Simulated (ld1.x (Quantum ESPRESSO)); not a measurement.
# Scattering properties, PAW potential for molybdenum

ld1.x (Quantum ESPRESSO) 7.5 input, shortened:

```
&input
   title='Mo', zed=42., rel=1, dft='PZ', iswitch=3,
   config='[Kr] 4d5 5s0 5p0'
 /
 &inputp
   pseudotype=3, lpaw=.true., tm=.true., lloc=-1, rcloc=1.40,
   nlcc=.true., new_core_ps=.true., rcore=0.85,
   which_augfun='PSQ', rmatch_augfun_nc=.true.
 /
6
4S  1  0   2.00   0.00  1.45  1.70  0.0
5S  2  0   0.00   0.00  1.45  1.70  0.0
4P  2  1   6.00   0.00  1.95  2.15  0.0
5P  3  1   0.00   0.00  1.95  2.15  0.0
4D  3  2   5.00   0.00  1.25  1.60  0.0
4D  3  2   0.00  -0.45  1.25  1.60  0.0
 &test
   configts(1)='4s2 4p6 4d5 5s0 5p0'
 /
```

The phase is arctan(r·u′/u) with u = r·R(r), unwrapped; energies in Ry, scanned from -7 to 5 Ry. A pole is an energy at which the radial function vanishes at the test radius. The pseudo phase is shifted by a multiple of π to meet the all-electron one at the reference energy, and phase errors are pseudo minus all-electron; the curves can meet again beyond the range given. Levels narrower than the energy grid can be missing from the lists of poles.

```
channel  radius (bohr)  reference energy (Ry)  poles, all-electron       poles, pseudo  unbroken range about the reference energy with phases within 0.05 rad  phase error 1 Ry above the reference energy (rad)
      s           2.35                  -0.75          -5.14, 3.75         -5.14, 3.80                                                        the whole range                                             +0.001
      p           2.35                  -0.45                -3.11  -5.71, -3.12, 4.16                                                            -5.1 to 0.6                                             -0.034
      d           2.35                  -0.78                 0.05                0.05                                                              below 3.3                                             -0.000
```

The ghost test of this file was not conclusive. Its overlap operator is not positive definite in a basis up to 400 Ry (lowest eigenvalue p -0.30), so the file is unfit for use: the generalised eigenproblem breaks down once the basis is large enough, and its test numbers describe a broken file.

Phases in the p channel:

```csv
E (Ry),all-electron,pseudo
-7.00,1.385,4.545
-6.48,1.374,4.549
-5.96,1.360,4.611
-5.44,1.341,1.234
-4.92,1.313,1.273
-4.40,1.262,1.234
-3.88,1.099,1.070
-3.36,-1.237,-1.238
-2.84,-1.677,-1.682
-2.32,-1.764,-1.769
-1.80,-1.823,-1.826
-1.28,-1.883,-1.885
-0.76,-1.964,-1.964
-0.24,-2.091,-2.091
0.28,-2.333,-2.344
0.80,-2.873,-2.951
1.32,-3.693,-3.833
1.84,-4.177,-4.281
2.36,-4.395,-4.474
2.88,-4.510,-4.578
3.40,-4.582,-4.645
3.92,-4.631,-4.694
4.44,-4.669,-4.733
4.96,-4.699,-4.767
```

Timing: the run behind this took 2.1 s of wall time on one thread (processor not recorded).
